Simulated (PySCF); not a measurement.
**Finite-field polarisability of F⁻ (fluorine, charge -1)**

[Ne], closed-shell 1S. Calculation: PySCF 2.14, in aug-cc-pVQZ with one added diffuse shell each of s, p, d, f, g type (7s6p5d4f3g, 105 functions); the non-relativistic Hamiltonian (point nucleus). Frozen: 1s2. Energy changes in a uniform field (μhartree):

```csv
axis,F (au),HF,MP2,CCSD,CCSD(T)
x,0.0044,-102.311,-156.654,-139.380,-156.817
x,0.0088,-410.596,-630.615,-561.055,-632.444
```

(1) Derive α along x at CCSD(T) from the two fields.

(2) And the mean polarisability at each level?

## Answers

(1) With ΔE = −αF²/2 − γF⁴/24, α = −(16 ΔE(F) − ΔE(2F))/(6F²) = 16.16 bohr³.

(2) HF 10.56, MP2 16.15, CCSD 14.37, CCSD(T) 16.16 bohr³.
